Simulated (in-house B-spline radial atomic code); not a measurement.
Successive ionisation energies of actinium; each step leads to the configuration of the next row (after the last: bare). Dirac energy differences include first-order Breit, QED and recoil terms. NIST's values go from ground level to ground level; the uncertainty of those that are theory runs from under 0.1 % in few-electron ions to several per cent in heavy many-electron ones. Computed with a radial B-spline atomic code at the basis-set limit: Dirac-Hartree-Fock, average of the configuration, finite nuclei.

```tsv
ion	configuration	ionisation energy (eV)	tabulated value (eV)	tabulated kind	computed minus tabulated (eV)	highest orbital	largest mean radius (bohr)
Ac76+	[Ne] 3s2 3p1	10068.1	10660	tabulated theory	-592	3p3/2	0.14766
Ac77+	[Ne] 3s2	?	?	tabulated theory	?	?	?
Ac78+	[Ne] 3s1	11197.9	11200	tabulated theory	-2	3s1/2	0.14256
Ac79+	[He] 2s2 2p6	24587.2	23480	tabulated theory	1107	2p3/2	0.058564
Ac80+	[He] 2s2 2p5	25029.6	23890	tabulated theory	1140	2p3/2	0.058346
Ac81+	[He] 2s2 2p4	25475.8	24340	tabulated theory	1136	2p3/2	0.058129
Ac82+	[He] 2s2 2p3	25925.6	24760	tabulated theory	1166	2p3/2	0.057913
Ac83+	[He] 2s2 2p2	26379.1	28610	tabulated theory	-2231	2p3/2	0.057697
Ac84+	[He] 2s2 2p1	26836.4	29160	tabulated theory	-2324	2p3/2	0.057483
Ac85+	[He] 2s2	?	?	tabulated theory	?	?	?
Ac86+	[He] 2s1	30292.3	30293.1	tabulated theory	-1	2s1/2	0.057051
Ac87+	1s2	?	?	tabulated theory	?	?	?
Ac88+	1s1	122061.9	122063.1	tabulated theory	-1	1s1/2	0.014182
```

Fill in the row of Ac77+.

ionisation energy (eV): 11026.8; tabulated value (eV): 11030; computed minus tabulated (eV): -3; highest orbital: 3s1/2; largest mean radius (bohr): 0.14307.

Fill in the row of Ac85+.

ionisation energy (eV): 29853.6; tabulated value (eV): 29850; computed minus tabulated (eV): 4; highest orbital: 2s1/2; largest mean radius (bohr): 0.05727.

Fill in the row of Ac87+.

ionisation energy (eV): 119938.2; tabulated value (eV): 119945.7; computed minus tabulated (eV): -7; highest orbital: 1s1/2; largest mean radius (bohr): 0.014258.

Where is the largest jump?

From Ac86+ to Ac87+, by a factor of 3.96 (30292 to 119940 eV); the highest orbital goes from 2s1/2 to 1s1/2.

Where a p, d or f electron is removed, the computed value is a mean over both j, so it misses the tabulated one by a part of the spin-orbit splitting; averaging over terms and missing correlation add to the gap, relatively most at low charge.

Timing: 13 timed runs behind this took 0.08 to 0.74 s of wall time each (median 0.38 s), on one thread (processor not recorded).
